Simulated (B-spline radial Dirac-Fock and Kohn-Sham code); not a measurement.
# X-ray scattering factor of Rn³⁺

System: radon as Rn³⁺ in the configuration 1s2 2s2 2p6 3s2 3p6 3d10 4s2 4p6 4d10 4f14 5s2 5p6 5d10 6s2 6p3.

Input of the calculation (task.json; shells as n, l, electrons):

```json
{"items": [{
  "Z": 86,
  "q": 3,
  "cfg": [[1, 0, 2], [2, 0, 2], [2, 1, 6], [3, 0, 2], [3, 1, 6], [3, 2, 10], [4, 0, 2], [4, 1, 6], [4, 2, 10], [4, 3, 14], [5, 0, 2], [5, 1, 6], [5, 2, 10], [6, 0, 2], [6, 1, 3]],
  "A": 222,
  "rrms": 5.6915,
  "do": ["scatter"],
  "s": [0.0, 0.07, 0.09, 0.1, 0.12, 0.14, 0.17, 0.2, 0.23, 0.28, 0.33, 0.39, 0.45, 0.54, 0.63, 0.74, 0.88, 1.04, 1.22, 1.44, 1.7, 2.0, 2.36],
  "pz": [0, 0.1, 0.2, 0.3, 0.4, 0.5, 0.6, 0.8, 1.0, 1.2, 1.4, 1.6, 1.8, 2.0, 2.5, 3.0, 4.0, 5.0, 7.0, 10.0, 15.0, 20.0, 30.0, 40.0, 60.0, 100.0],
  "hv_scatter": [2000, 8047.8, 10000, 20000, 30000, 100000, 200000, 500000]
}]}
```

Command: `python xray_run.py task.json out`

Calculated with a radial B-spline solver, using configuration-average Dirac-Fock orbitals. f₀ is the Fourier transform of the spherical electron density, S the Waller-Hartree incoherent function, and s = sin θ/λ. The electron scattering factor follows from the Mott-Bethe formula f_e = 0.023934 Å⁻¹·(Z − f₀)/s².

```tsv
s (Å⁻¹)	f₀	S	f_e (Å)
0	83.000	0.000	–
0.07	81.307	1.729	22.920
0.09	80.276	2.705	16.914
0.1	79.688	3.237	15.106
0.12	78.395	4.357	12.641
0.14	76.975	5.513	11.021
0.17	74.688	7.247	9.368
0.2	72.308	8.929	8.193
0.23	69.915	10.534	7.278
0.28	66.033	13.026	6.096
0.33	62.375	15.324	5.192
0.39	58.313	17.909	4.357
0.45	54.589	20.387	3.713
0.54	49.586	23.954	2.989
0.63	45.236	27.325	2.458
0.74	40.702	31.135	1.980
0.88	35.902	35.383	1.548
1.04	31.326	39.373	1.210
1.22	26.982	43.061	0.949
1.44	22.671	46.942	0.731
1.7	18.939	51.000	0.555
2	16.141	55.147	0.418
2.36	14.034	59.400	0.309
```

f₀ starts at the number of electrons, 83, and has fallen to half at s ≈ 0.72 Å⁻¹. The sum of ⟨r²⟩ over the electrons is 48.89 bohr². For an ion f_e diverges as s goes to zero, because of the net charge.
